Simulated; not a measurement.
The gradient vanishes at this geometry of Be2O2.

```xyz
4

Be    -0.0176     0.0149    -2.1186
O      0.0381    -0.0323    -0.7527
Be    -0.0234     0.0199     0.7269
O      0.0030    -0.0025     2.1444
```
Charge 0, spin multiplicity 1.

A frequency calculation with PBE-D3(BJ)/def2-TZVP, restricted follows. What does it show?

Minimum, in that no imaginary mode is found. Vibrational wavenumbers (cm⁻¹): 114, 143, 344, 619, 1357, 1440. The chain is nearly linear but was analysed as bent (Cs), which gives six modes where a linear chain has seven. Rigid motions and vibrations did not separate cleanly, so the slight bend and the low wavenumbers are uncertain. The finite-difference Hessian keeps the D3 coordination weights fixed. Another start of this set ends 58.3 kcal/mol lower at this level ([Be]1[O][Be][O]1; D2h). The multiplicity was held at 1; other spin states were not compared, and one may lie lower.
